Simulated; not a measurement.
CH7BGeOSi, SMILES `CB1O[SiH]1[GeH3]`. The species carries charge 0 and has multiplicity 1. Geometry: relaxed with PBE0-D4/def2-TZVP.

```xyz
12

C     0.255    2.609   -0.208
B     0.061    1.104   -0.501
O     0.774    0.183   -1.167
Si   -0.645   -0.676   -0.571
Ge   -0.052   -2.458    0.881
H     0.278    2.781    0.873
H    -0.594    3.182   -0.590
H     1.176    2.999   -0.649
H    -1.465   -1.152   -1.718
H     0.661   -3.595    0.128
H     0.875   -1.941    1.992
H    -1.322   -3.034    1.531
```

Question: What is the dipole moment at r2SCAN/def2-TZVPP? (Estimate.)

Answer: the program gave: 1.20 D, with components (-0.62, 0.86, 0.55) D in this frame, pointing from negative to positive charge.

Question: And with PBE, B3LYP, ωB97M-V? (Estimate.)

Answer: The calculation gave: PBE 1.14 D, B3LYP 1.23 D, ωB97M-V 1.23 D.

Question: Give the Mulliken charges with r2SCAN, ωB97M-V, PBE in def2-TZVPP. (Best estimate.)

Answer: The calculation gave: 
```csv
atom,r2SCAN,ωB97M-V,PBE
C1,-0.21,-0.31,-0.31
B2,0.19,0.18,0.16
O3,-0.29,-0.29,-0.22
Si4,0.17,0.11,0.09
Ge5,0.03,-0.08,0.02
H6,0.08,0.12,0.11
H7,0.08,0.12,0.11
H8,0.07,0.12,0.11
H9,-0.08,-0.02,-0.05
H10,-0.01,0.02,0.00
H11,-0.01,0.03,0.00
H12,-0.01,0.02,-0.01
```

B3LYP here is the variant with VWN-RPA as its local correlation; programs differ in this.

Wall times of runs on this molecule (12 atoms): PBE0-D4/def2-TZVPP single point, 4 s; wB97M-V/def2-TZVPP single point, 14 s; PBE0-D4/def2-TZVP relaxation, 69 s. They ran on 4 threads of Arm Neoverse V2. The hosts were shared, so the times are rough. The program was a development build.
